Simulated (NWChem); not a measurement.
Molecule: C$_{2}$H$_{5}$Cu; SMILES of its parts C=C.[CuH]

```xyz
8

Cu     0.0000     0.0000     0.6638
H      0.0000     0.0000     2.1957
C      0.0000    -0.6808    -1.3208
C      0.0000     0.6808    -1.3208
H      0.9309    -1.2524    -1.3991
H     -0.9309    -1.2524    -1.3991
H     -0.9309     1.2524    -1.3991
H      0.9309     1.2524    -1.3991
```
Atoms are numbered in this order, from 1.

Results from NWChem. Structure relaxed at the PBE0/def2-SVP level. Level r2SCAN/def2-SVP: energy and gradient on several grids; changes count from the extra-fine grid, which is no exact limit either.

Problem. Which is the coarsest grid (fine; xcoarse; xfine; medium; coarse) from which on the energy stays within 500 μHa and each gradient component within 500 μHa/bohr of xfine?

Solution. medium.
| grid | size of the energy change (μHa) | largest change of a gradient component (μHa/bohr) | time, medium = 1 (rough) |
|---|---|---|---|
| xcoarse | 3000 | 4000 | about 1 |
| coarse | 70 | 2000 | about 1 |
| medium | 100 | 300 | about 1 |
| fine | 10 | 100 | about 1 |
| xfine | < 10 | < 30 | 3 |
